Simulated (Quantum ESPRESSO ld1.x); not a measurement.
Results of a calculation; reference values are marked as such.
Question: All-electron atom: the fermium ion Fm53+ in [Kr] 4d10 4f1. Level of theory: Dirac Kohn-Sham, PBEsol, spin-unpolarised, spherical densities, point nucleus; open shells are shared between the two j in proportion to 2j + 1 (ld1.x of Quantum ESPRESSO 7.5).

Spin-orbit splittings of the eigenvalues, e(l+1/2) - e(l-1/2), with zeta = 2 splitting/(2l+1) and mean radii in bohr:

shell  occ.  splitting (eV)  zeta (eV)  <r> j=l-1/2  <r> j=l+1/2
2p        6            5854       3903      0.03949      0.05089
3p        6               ?          ?       0.1201       0.1398
3d       10           269.4      107.8       0.1199       0.1255
4p        6           443.4      295.6       0.2596       0.2905
4d       10           84.79      33.91       0.2785       0.2867
4f        1           26.62      7.605       0.2589       0.2625

Estimate the 3p splitting.

Answer: 1401 eV (zeta = 933.7 eV).

The calculation behind this took 0.71 s of wall time on one thread (processor not recorded).
